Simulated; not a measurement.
Values are calculated unless marked as measured or tabulated.
Charge is removed step by step from the 6p down level of Fm, starting from [Hg] 5f12 6p(up 3, down 3) 7s2. Level of theory: non-relativistic Kohn-Sham, PBE, spin-polarised, spherical densities, point nucleus; open shells are filled with parallel spins first (spin-orbit coupling, left out, can overturn this in heavy ions); relativity is left out, which matters for an element this heavy (a radial shooting solver on a logarithmic mesh with Libxc functionals).

removed (e)  E - E(0) (eV)  eigenvalue (eV)  E minus straight line (eV)
0                    0.000          -22.737                       0.000
0.1                  2.319          -23.652                      -0.432
0.2                  4.731          -24.583                      -0.772
0.3                  7.236          -25.529                      -1.018
0.4                  9.837          -26.490                      -1.168
0.5                 12.535          -27.463                      -1.222
0.6                 15.330          -28.448                      -1.178
0.7                 18.225          -29.445                      -1.035
0.8                 21.220          -30.452                      -0.792
0.9                 24.316          -31.470                      -0.447
1                   27.514          -32.497                       0.000

Removing the whole electron costs 27.514 eV by Delta-SCF, against 22.737 eV from minus the eigenvalue at the starting occupation. Slater's transition state (half an electron removed) gives 27.463 eV. Integrating minus the eigenvalue over the occupation (Janak's theorem) gives 27.514 eV. The mean slope of the eigenvalue, de/dn, is 9.76 eV per electron.

Run times: 11 timed runs behind this took 0.34 to 0.37 s of wall time each (median 0.37 s), on one thread (processor not recorded).
